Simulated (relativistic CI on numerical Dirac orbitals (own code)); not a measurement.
# What each ingredient does to the levels of U³⁵⁺

Base calculation: Dirac-Coulomb-Breit CI, KLI orbitals optimised for each configuration, QED by a radiative potential, unscaled Slater integrals.

Configuration list (outside the closed core [Ar] 3d10): 4s²4p⁶4d¹⁰4f¹¹, 4s²4p⁶4d¹⁰4f¹⁰5s, 4s²4p⁶4d⁹4f¹², 4s²4p⁶4d¹⁰4f⁹5s², 4s²4p⁶4d⁸4f¹³, 4s²4p⁶4d¹⁰4f¹⁰5p, 4s²4p⁵4d¹⁰4f¹², 4s²4p⁶4d¹⁰4f¹⁰5d, 4s4p⁶4d¹⁰4f¹², 4s²4p⁴4d¹⁰4f¹³, 4s²4p⁵4d⁹4f¹³, 4p⁶4d¹⁰4f¹³, 4s4p⁶4d⁹4f¹³, 4s4p⁶4d¹⁰4f¹¹5s, 4s4p⁵4d¹⁰4f¹³, 4s4p⁶4d¹⁰4f¹¹6s. Levels of other configurations are missing.

The lowest level and the first level of each name with at least 55 % of one term (blank where a level has no safe partner in the second run):

```tsv
Level	Base (cm⁻¹)	Shift (cm⁻¹)
4s²4p⁶4d¹⁰4f¹¹ ⁴I°15/2	0	0
4s²4p⁶4d¹⁰4f¹¹ ⁴I°13/2	86009	-86009
4s²4p⁶4d¹⁰4f¹¹ ²D°5/2	94419	
4s²4p⁶4d¹⁰4f¹¹ ²K°15/2	140321	-72100
4s²4p⁶4d¹⁰4f¹¹ ⁴G°9/2	150265	
4s²4p⁶4d¹⁰4f¹¹ ²P°1/2	165651	-89227
4s²4p⁶4d¹⁰4f¹¹ ²I°13/2	172819	
4s²4p⁶4d¹⁰4f¹¹ ⁴D°7/2	186138	
4s²4p⁶4d¹⁰4f¹¹ ²L°17/2	188921	-75479
4s²4p⁶4d¹⁰4f¹¹ ²L°15/2	273984	-160543
4s²4p⁶4d¹⁰4f¹¹ ⁴D°1/2	281355	-170384
4s²4p⁶4d¹⁰4f¹¹ ²F°5/2	325187	-179758
4s²4p⁶4d¹⁰4f¹⁰5s ⁶I17/2	1672268	+1132461
4s²4p⁶4d¹⁰4f¹⁰5s ⁶I15/2	1761903
```

At this charge energies of transitions that change n are usually good to better than 1 %, and those within a shell (Δn = 0) to a few per cent. Terms inside the open d or f shell come out too wide with unscaled integrals, by 10 to 20 % near the neutral atom and by less at high charge.

Task: One thing was changed in a second run, which moved the levels as shown. Which?
A. Breit term removed
B. configuration mixing switched off
C. P86 correlation estimate
D. non-relativistic limit
E. QED terms removed

Result: D. Non-relativistic limit. Without relativity the fine structure collapses and s electrons lose their extra binding.

LS names give the leading component of a level, which can be under half, so a name can repeat, a term be missing and a line seem to break the LS rules.

Of two timed runs behind this, the shorter needed 2.9 s of wall time and the longer 4.1 s, on one thread (processor not recorded).
